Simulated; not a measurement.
[Mn(bpy)2]2+ (C₂₀H₁₆MnN₄²⁺), 41 atoms. Hardware: 2 threads of AMD EPYC 7R13 on a shared host and a share (18 GiB) of an NVIDIA H100 80GB HBM3.

Correlated methods freeze 29 core orbitals; core or outer-core shells of Mn are correlated, in sets that lack core-valence functions. Single mean-field runs in def2-SVP, def2-TZVP are fitted with def2-universal-jkfit.

(1) How many basis functions does each of these runs have, and roughly what does it cost? r2SCAN-D4/def2-SVP, charge 2 quartet, relaxation, 19 steps; r2SCAN-D4/def2-TZVP, charge 2 doublet, energy, from earlier orbitals; r2SCAN-D4/def2-SVP, charge 2 sextet, relaxation, 4 steps; MP2/def2-SVP, charge 2 sextet, energy, from earlier orbitals; PBE0-D4/def2-TZVP, charge 1 quintet at the geometry of the charge 2 sextet, energy; B2PLYP/def2-TZVP, charge 2 quartet, energy, from earlier orbitals; PBE-QIDH/def2-TZVP, charge 2 quartet, energy, from earlier orbitals; r2SCAN-D4/def2-SVP, charge 2 doublet, relaxation, 17 steps; r2SCAN-D4/def2-TZVP, charge 3 quintet at the geometry of the charge 2 sextet, energy, from earlier orbitals; r2SCAN-D4/def2-TZVP, charge 3 septet at the geometry of the charge 2 sextet, energy, from earlier orbitals; B2PLYP/def2-TZVP, charge 2 sextet, energy, from earlier orbitals; PBE0-D4/def2-TZVP, charge 3 quintet at the geometry of the charge 2 sextet, energy.

Answers

(1) Other jobs shared the machine, so times can vary by a factor of up to 3. A dash marks memory too small to be measured apart from the calling script's.

```
                                                                                                        run  functions  fitting or Cholesky vectors  wall time  peak host memory (GiB)
 r2SCAN-D4/def2-TZVP, charge 3 septet at the geometry of the charge 2 sextet, energy, from earlier orbitals        885                         2360       11 s                     1.5
                                               MP2/def2-SVP, charge 2 sextet, energy, from earlier orbitals        447                         4669       12 s                       –
                                           B2PLYP/def2-TZVP, charge 2 sextet, energy, from earlier orbitals        885                         2360       15 s                     5.5
                         PBE0-D4/def2-TZVP, charge 3 quintet at the geometry of the charge 2 sextet, energy        885                         2360       22 s                     1.6
                                                   r2SCAN-D4/def2-SVP, charge 2 sextet, relaxation, 4 steps        447                         2360       22 s                       –
                                          B2PLYP/def2-TZVP, charge 2 quartet, energy, from earlier orbitals        885                         2360       22 s                     5.7
                         PBE0-D4/def2-TZVP, charge 1 quintet at the geometry of the charge 2 sextet, energy        885                         2360       27 s                       –
                                        PBE-QIDH/def2-TZVP, charge 2 quartet, energy, from earlier orbitals        885                         2360       28 s                     5.7
                                       r2SCAN-D4/def2-TZVP, charge 2 doublet, energy, from earlier orbitals        885                         2360       40 s                     1.8
r2SCAN-D4/def2-TZVP, charge 3 quintet at the geometry of the charge 2 sextet, energy, from earlier orbitals        885                         2360       50 s                     1.8
                                                 r2SCAN-D4/def2-SVP, charge 2 quartet, relaxation, 19 steps        447                         2360    2.3 min                       –
                                                 r2SCAN-D4/def2-SVP, charge 2 doublet, relaxation, 17 steps        447                         2360    4.7 min                       –
```
